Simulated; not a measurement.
Isomers of C$_{2}$H$_{6}$SeSi$_{2}$, relaxed with PBE0-D4/def2-TZVP; electronic energies, one conformer each and not always the lowest. Functionals use def2-TZVPP; CBS adds triple-zeta CCSD(T) − MP2 to the MP2 limit of def2-TZVPP and def2-QZVPP.

Outer-core shells of Se are correlated without core-valence functions. Scalar relativity is left out up to krypton. Spin–orbit coupling is left out.

(1) Order them by energy at frozen-core CCSD(T)/CBS, lowest first. (Estimate.)
A. `C1=C[Se][SiH2][SiH2]1`
B. `C=C1[Se][SiH]1[SiH3]`
C. `[SiH3]C1=C[Se][SiH2]1`

(2) How do B3LYP-D4, MP2/CBS(def2), r2SCAN-D4, PBE0-D4 place them (kJ/mol, against `C1=C[Se][SiH2][SiH2]1`)? (Estimate.)

Results:

(1) A (0.0 kJ/mol), C (52.3 kJ/mol), B (100.9 kJ/mol).

(2) Computed: 
| isomer | B3LYP-D4 | MP2/CBS(def2) | r2SCAN-D4 | PBE0-D4 |
| --- | --- | --- | --- | --- |
| `[SiH3]C1=C[Se][SiH2]1` | 56.3 | 43.8 | 58.6 | 62.2 |
| `C=C1[Se][SiH]1[SiH3]` | 96.0 | 99.0 | 93.8 | 100.1 |

B3LYP here is the variant with VWN-RPA as its local correlation; programs differ in this.

Wall times of runs on species here (11 atoms): PBE0-D4/def2-TZVPP single point (3 runs), 4.9 to 8.5 s each; CCSD(T)/def2-TZVPP single point (3 runs), 5.4 to 9.2 min each. They ran on 4 threads of various Arm Neoverse processors. The hosts were shared, and the program was a development build.
